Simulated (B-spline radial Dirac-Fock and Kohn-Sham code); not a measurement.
**Photoemission from Rn at 9970 eV, detector at θ = 60°, φ = 180°**

System: neutral radon, configuration 1s2 2s2 2p6 3s2 3p6 3d10 4s2 4p6 4d10 4f14 5s2 5p6 5d10 6s2 6p6. Level of theory: Dirac-Hartree-Slater photoionisation with a Latter tail; cross sections with all multipoles, angular parameters from the dipole term and its interference with E2; a radial finite-basis atomic code. Thresholds are tabulated edges, those marked * orbital energies of the model. For linearly polarised light dσ/dΩ = σ/(4π) [1 + β P₂(cos θ) + (δ + γ cos²θ) sin θ cos φ], with θ from the polarisation vector and φ the angle between the beam and the projection of the electron momentum on the plane normal to the polarisation. The dipole factor is 1 + βP₂ and the non-dipole term is the rest of the bracket. Open shells are filled statistically over j.

```
subshell  threshold (eV)  σ (kb)     β      γ       δ  dipole factor  non-dipole term  dσ/dΩ (kb/sr)
      3s          4482.0    4.84  1.88   0.06  -0.005          0.765           -0.008          0.292
   3p1/2          4159.0    6.71  1.59   0.11   0.000          0.801           -0.024          0.415
   3p3/2          3538.0    12.0  1.70   0.19   0.029          0.787           -0.066          0.686
   3d3/2          3022.0    7.62  1.30   1.11   0.152          0.837           -0.372          0.282
   3d5/2          2892.0    9.78  1.19   1.17   0.164          0.852           -0.395          0.356
      4s          1097.0    1.41  1.89  -0.15  -0.005          0.763           +0.037         0.0896
   4p1/2           929.0    1.70  1.64   0.32  -0.003          0.795           -0.067         0.0985
   4p3/2           768.0    2.89  1.76   0.43   0.025          0.781           -0.113          0.153
   4d3/2           567.0    1.61  1.32   1.30   0.130          0.835           -0.395         0.0566
   4d5/2           541.0    2.07  1.16   1.31   0.151          0.855           -0.415         0.0723
   4f5/2           238.0   0.221  0.78   1.61   0.400          0.903           -0.694        0.00367
   4f7/2           238.0   0.267  0.75   1.59   0.415          0.907           -0.703        0.00434
      5s           214.0   0.338  1.90  -0.17  -0.005          0.763           +0.041         0.0216
   5p1/2           164.0   0.368  1.64   0.37  -0.004          0.795           -0.077         0.0210
   5p3/2           127.0   0.606  1.76   0.48   0.023          0.780           -0.124         0.0316
   5d3/2          55.86*   0.254  1.32   1.34   0.126          0.835           -0.398        0.00884
   5d5/2          51.13*   0.320  1.15   1.33   0.149          0.856           -0.418         0.0111
      6s          25.25*  0.0560  1.90  -0.17  -0.005          0.763           +0.042        0.00359
   6p1/2          13.27*  0.0463  1.64   0.38  -0.004          0.795           -0.079        0.00264
   6p3/2           9.27*  0.0655  1.76   0.49   0.023          0.779           -0.126        0.00341
```

Values without a named source are computed, but for edge energies of neutral atoms, which are taken from tables.
